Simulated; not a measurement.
Values are calculated unless marked as measured or tabulated.
Neutral bohrium, configuration [Rn] 5f14 6d5 7s2 (the NIST ground configuration).

Level of theory: Dirac Kohn-Sham, PBE, spin-unpolarised, spherical densities, point nucleus; open shells fill j = l - 1/2 first (a radial shooting solver on a logarithmic mesh with Libxc functionals).

Energy parts (hartree):
part                        energy
total                  -41885.4103
kinetic                 57886.6532
electron-nucleus      -114284.4916
Hartree                 15154.8748
exchange-correlation     -642.4467

Orbitals (lengths in bohr, moments of r in powers of bohr; r(90%) holds 90 % of the orbital's charge):
| orbital | occ. | eigenvalue (hartree) | r(90%) |
|---|---|---|---|
| 1s1/2 | 2 | -6253.462 | 0.0201 |
| 2s1/2 | 2 | -1242.772 | 0.0703 |
| 2p1/2 | 2 | -1202.300 | 0.0599 |
| 2p3/2 | 4 | -892.8513 | 0.0767 |
| 3s1/2 | 2 | -328.2015 | 0.171 |
| 3p1/2 | 2 | -310.1715 | 0.164 |
| 3p3/2 | 4 | -236.0993 | 0.195 |
| 3d3/2 | 4 | -210.0478 | 0.173 |
| 3d5/2 | 6 | -196.7395 | 0.181 |
| 4s1/2 | 2 | -91.01388 | 0.356 |
| 4p1/2 | 2 | -82.62187 | 0.355 |
| 4p3/2 | 4 | -61.91405 | 0.412 |
| 4d3/2 | 4 | -49.42599 | 0.411 |
| 4d5/2 | 6 | -45.94136 | 0.426 |
| 4f5/2 | 6 | -29.50755 | 0.412 |
| 4f7/2 | 8 | -28.50316 | 0.419 |
| 5s1/2 | 2 | -22.28096 | 0.699 |
| 5p1/2 | 2 | -18.70022 | 0.721 |
| 5p3/2 | 4 | -13.01046 | 0.840 |
| 5d3/2 | 4 | -7.95964 | 0.918 |
| 5d5/2 | 6 | -7.13954 | 0.957 |
| 5f5/2 | 6 | -1.35701 | 1.26 |
| 5f7/2 | 8 | -1.20724 | 1.30 |
| 6s1/2 | 2 | -3.54994 | 1.49 |
| 6p1/2 | 2 | -2.38167 | 1.64 |
| 6p3/2 | 4 | -1.36575 | 2.03 |
| 6d3/2 | 4 | -0.18308 | 3.35 |
| 6d5/2 | 1 | -0.12506 | 3.77 |
| 7s1/2 | 2 | -0.26150 | 4.28 |

The highest occupied level is 6d5/2 at -3.403 eV. For comparison, the ionisation energy in NIST's Atomic Spectra Database is 7.7 eV (semi-empirical). In exact Kohn-Sham theory the highest level is minus the ionisation energy, but local and semilocal functionals leave it too shallow, through self-interaction and a potential that decays too fast; potentials with the right tail come closer. The density falls to 0.001 e/bohr^3 at r = 4.71 bohr. Summed over all electrons, <r^2> = 84.19 bohr^2, which gives a Langevin (diamagnetic) susceptibility term of -66.7 x 10^-6 cm^3/mol.

Beside tabulated values, note that spin-unpolarised runs miss the spin-polarisation part of the exchange energy of open shells.

Time and hardware: the run behind this took 0.23 s on one thread of Arm Neoverse V2. The host was shared with other jobs, which can slow a run.
